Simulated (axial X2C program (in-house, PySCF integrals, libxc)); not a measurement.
Working with the constants of RaO⁺

A bond curve at the PBE0 level, 2c, was computed with an axial X2C code built on PySCF integrals (basis Ra dyall-cv3z [15s17p11d7f1g], O dyall-av3z [7s6p3d2f] (cores contracted in-house)) for the state Ω = 1/2 (⟨Sz⟩ = 0.50, ⟨Lz⟩ = 0.00 at PBE0). Its fit gives Re = 2.1288 Å, ωe = 531.4 cm⁻¹, ωexe = 1.69 cm⁻¹ and αe = 1.142e-03 cm⁻¹; the masses are 226.0254 and 15.9949 u. Two-component means X2C with spin–orbit coupling and atomic mean-field Coulomb and Gaunt terms.

Q: Find the reduced mass, Be and the force constant.

A: From the PBE0 values: μ = 14.9378 u. Be = 16.8576/(μ Re²) = 0.249 cm⁻¹. k = 5.8918×10⁻⁷ μ ωe² = 2.49 mdyn/Å.

Q: Where do the fundamental and the first overtone lie?

A: ν(1←0) = ωe − 2ωexe = 528.0 cm⁻¹; ν(2←0) = 2ωe − 6ωexe = 1052.7 cm⁻¹.

Q: Estimate the centrifugal constant by the Kratzer relation.

A: D = 4Be³/ωe² = 2.19e-07 cm⁻¹.

Q: A Morse curve ties αe to the other constants (Pekeris). How well does that hold?

A: αe(Morse) = 6Be²/ωe × (√(ωexe/Be) − 1) = 1.124e-03 cm⁻¹; the PBE0 curve gives 1.142e-03 cm⁻¹, a ratio of 0.98.

Q: Estimate De from a Morse curve and compare with the computed well depth of 3.615 eV to Ra+ + O.

A: De(Morse) = ωe²/(4ωexe) = 5.179 eV against 3.615 eV computed, a ratio of 1.43. The extrapolation overshoots: the well softens faster than a Morse curve, or the lowest atomic limit lies below the one to which the curve heads.

The state is a single determinant with fixed occupations, the lowest that a limited PBE0 search found. Dissociation energies refer to the lowest single-determinant-based atoms at the same level and basis. Density functionals use the spin component along the axis (collinear). In 2c an atomic determinant is not the ground J level, so De misses part of the atomic spin–orbit lowering. This holds for PBE0. PBE0 can misorder states that lie within some tenths of an eV, so this need not be the ground state of the molecule. The nearest other 2c determinant of the search, Ω = 3/2, lies 0.46 eV up at the distance of the search. Without a current term, density functionals place determinants with orbital angular momentum somewhat too high.

The run behind this (2 atoms in its input) needed 13 s of wall time on one thread of Arm Neoverse V1. The host was shared with other jobs, which can slow a run.
